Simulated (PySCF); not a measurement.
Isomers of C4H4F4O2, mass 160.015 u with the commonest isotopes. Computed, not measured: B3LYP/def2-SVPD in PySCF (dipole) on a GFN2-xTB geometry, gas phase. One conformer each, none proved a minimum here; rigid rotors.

Question: Order these by radius of gyration √(Σ m r²/M), smallest first.
A. `[F:1][C:2]([F:3])([F:4])[C@@:5]1([F:6])[CH2:7][O:8][CH2:9][O:10]1` with C2–C5–C7–O8 117°, C5–C7–O8–C9 25°, C7–O8–C9–O10 -37°, O8–C9–O10–C5 34°
B. `[F:1][C@@H:2]1[O:3][CH2:4][C@@H:5]([C:6]([F:7])([F:8])[F:9])[O:10]1` with F1–C2–O3–C4 -82°, C2–O3–C4–C5 -28°, O3–C4–C5–C6 -106°, C4–C5–O10–C2 9°
C. `[F:1][CH:2]([F:3])[C@@H:4]1[O:5][C@@H:6]([F:7])[O:8][C@@H:9]1[F:10]` with F1–C2–C4–O5 -72°, C2–C4–O5–C6 -154°, C4–O5–C6–F7 -85°, O5–C6–O8–C9 -17°, C6–O8–C9–F10 113°
D. `[F:1][CH:2]([F:3])[C@@H:4]1[O:5][C@H:6]([F:7])[O:8][C@@H:9]1[F:10]` with F1–C2–C4–O5 -63°, C2–C4–O5–C6 -104°, C4–O5–C6–F7 86°, O5–C6–O8–C9 35°, C6–O8–C9–F10 96°
E. `[CH2:1]=[CH:2][O:3][C@H:4]([F:5])[O:6][C:7]([F:8])([F:9])[F:10]` with C1–C2–O3–C4 -168°, C2–O3–C4–F5 -162°, O3–C4–O6–C7 -161°

Answer: A (1.904 Å), D (1.957 Å), B (2.056 Å), C (2.079 Å), E (2.232 Å).

Question: Order these by out-of-plane moment Σ m c² = (Ia + Ib − Ic)/2, smallest first.
A. `[F:1][CH:2]([F:3])[C@@H:4]1[O:5][C@@H:6]([F:7])[O:8][C@@H:9]1[F:10]` with F1–C2–C4–O5 -72°, C2–C4–O5–C6 -154°, C4–O5–C6–F7 -85°, O5–C6–O8–C9 -17°, C6–O8–C9–F10 113°
B. `[F:1][CH:2]([F:3])[C@@H:4]1[O:5][C@H:6]([F:7])[O:8][C@@H:9]1[F:10]` with F1–C2–C4–O5 -63°, C2–C4–O5–C6 -104°, C4–O5–C6–F7 86°, O5–C6–O8–C9 35°, C6–O8–C9–F10 96°
C. `[F:1][C:2]([F:3])([F:4])[C@@:5]1([F:6])[CH2:7][O:8][CH2:9][O:10]1` with C2–C5–C7–O8 117°, C5–C7–O8–C9 25°, C7–O8–C9–O10 -37°, O8–C9–O10–C5 34°
D. `[CH2:1]=[CH:2][O:3][C@H:4]([F:5])[O:6][C:7]([F:8])([F:9])[F:10]` with C1–C2–O3–C4 -168°, C2–O3–C4–F5 -162°, O3–C4–O6–C7 -161°
E. `[F:1][C@@H:2]1[O:3][CH2:4][C@@H:5]([C:6]([F:7])([F:8])[F:9])[O:10]1` with F1–C2–O3–C4 -82°, C2–O3–C4–C5 -28°, O3–C4–C5–C6 -106°, C4–C5–O10–C2 9°

Answer: A (37.62 u·Å²), D (51.37 u·Å²), E (66.07 u·Å²), B (68.10 u·Å²), C (100.95 u·Å²).

Question: Order these by dipole moment, largest first.
A. `[F:1][C@@H:2]1[O:3][CH2:4][C@@H:5]([C:6]([F:7])([F:8])[F:9])[O:10]1` with F1–C2–O3–C4 -82°, C2–O3–C4–C5 -28°, O3–C4–C5–C6 -106°, C4–C5–O10–C2 9°
B. `[F:1][CH:2]([F:3])[C@@H:4]1[O:5][C@H:6]([F:7])[O:8][C@@H:9]1[F:10]` with F1–C2–C4–O5 -63°, C2–C4–O5–C6 -104°, C4–O5–C6–F7 86°, O5–C6–O8–C9 35°, C6–O8–C9–F10 96°
C. `[F:1][C:2]([F:3])([F:4])[C@@:5]1([F:6])[CH2:7][O:8][CH2:9][O:10]1` with C2–C5–C7–O8 117°, C5–C7–O8–C9 25°, C7–O8–C9–O10 -37°, O8–C9–O10–C5 34°
D. `[F:1][CH:2]([F:3])[C@@H:4]1[O:5][C@@H:6]([F:7])[O:8][C@@H:9]1[F:10]` with F1–C2–C4–O5 -72°, C2–C4–O5–C6 -154°, C4–O5–C6–F7 -85°, O5–C6–O8–C9 -17°, C6–O8–C9–F10 113°
E. `[CH2:1]=[CH:2][O:3][C@H:4]([F:5])[O:6][C:7]([F:8])([F:9])[F:10]` with C1–C2–O3–C4 -168°, C2–O3–C4–F5 -162°, O3–C4–O6–C7 -161°

Answer: E (2.72 D), B (2.51 D), C (2.38 D), A (1.44 D), D (0.71 D).

```json
{"SMILES": "C=CO[C@H](F)OC(F)(F)F", "point group": "C1", "Ia (u·Å²)": "214.69", "Ib (u·Å²)": "634.13", "Ic (u·Å²)": "746.08", "κ": "-0.86", "μa (D)": "1.92", "μb (D)": "1.23", "μc (D)": "1.48"}
{"SMILES": "FC(F)[C@@H]1O[C@@H](F)O[C@@H]1F", "point group": "C1", "Ia (u·Å²)": "230.72", "Ib (u·Å²)": "498.61", "Ic (u·Å²)": "654.10", "κ": "-0.66", "μa (D)": "0.55", "μb (D)": "0.43", "μc (D)": "0.11"}
{"SMILES": "FC(F)[C@@H]1O[C@H](F)O[C@@H]1F", "point group": "C1", "Ia (u·Å²)": "242.20", "Ib (u·Å²)": "438.93", "Ic (u·Å²)": "544.94", "κ": "-0.61", "μa (D)": "1.28", "μb (D)": "0.13", "μc (D)": "2.15"}
{"SMILES": "FC(F)(F)[C@@]1(F)COCO1", "point group": "C1", "Ia (u·Å²)": "221.58", "Ib (u·Å²)": "459.63", "Ic (u·Å²)": "479.30", "κ": "-0.93", "μa (D)": "2.26", "μb (D)": "0.16", "μc (D)": "0.71"}
{"SMILES": "F[C@@H]1OC[C@@H](C(F)(F)F)O1", "point group": "C1", "Ia (u·Å²)": "175.39", "Ib (u·Å²)": "566.96", "Ic (u·Å²)": "610.21", "κ": "-0.94", "μa (D)": "0.15", "μb (D)": "1.09", "μc (D)": "0.92"}
```

Timing: 5 timed runs behind this (TDDFT B3LYP/def2-SVPD; inputs of 14 atoms) took 1.8 to 2.2 min of wall time each (median 1.9 min), on one thread of Arm Neoverse N1. The hosts were shared with other jobs, which can slow a run.
